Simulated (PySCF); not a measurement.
Br₂Si, charge +1, doublet, at a GFN2-xTB geometry (a state made from the parent by changing its charge; the spin is typed, not shown lowest); PySCF with PBE0/6-31G, IEF-PCM(water).

A correct input:

Input for PySCF:
```python
from pyscf import gto, scf, dft, solvent

mol = gto.Mole()
mol.atom = '''
    Si    0.010907    0.010678    0.779757
    Br    1.077555   -1.634167   -0.148706
    Br   -1.081918    1.629896   -0.163197
'''
mol.basis = '6-31g'
mol.charge = 1
mol.spin = 1
mol.verbose = 4
mol.build()

mf = dft.UKS(mol)
mf.xc = 'pbe0'
mf = mf.PCM()
mf.with_solvent.method = 'IEF-PCM'
mf.with_solvent.eps = 78.3553
mf.kernel()
```

It converges to -5436.07301 Eh.

Edit:
```diff
 mf.with_solvent.method = 'IEF-PCM'
-mf.with_solvent.eps = 78.3553
+mf.with_solvent.eps = 1.78
 mf.kernel()
```

Q: Predict the outcome of the edited job.

A: The optical dielectric constant of water was typed for the static one. The run ends without an error, but with the wrong result: -5436.02070 Eh against -5436.07301 Eh for the correct input (32.83 kcal/mol).

Edit:
```diff
 mf.xc = 'pbe0'
-mf = mf.PCM()
-mf.with_solvent.method = 'IEF-PCM'
-mf.with_solvent.eps = 78.3553
+mf.PCM()
 mf.kernel()
```

Q: What happens when this is run?

A: mf.PCM() returns a new object, which wasn't kept. The run ends without an error, but with the wrong result: -5435.98030 Eh against -5436.07301 Eh for the correct input (58.18 kcal/mol).

Edit:
```diff
 mf.with_solvent.method = 'IEF-PCM'
-mf.with_solvent.eps = 78.3553
+mf.with_solvent.eps = 'water'
 mf.kernel()
```

Q: What happens when this is run?

A: Eps was given the solvent's name. The program stops before any SCF cycle: `TypeError: unsupported operand type(s) for -: 'str' and 'float'`.
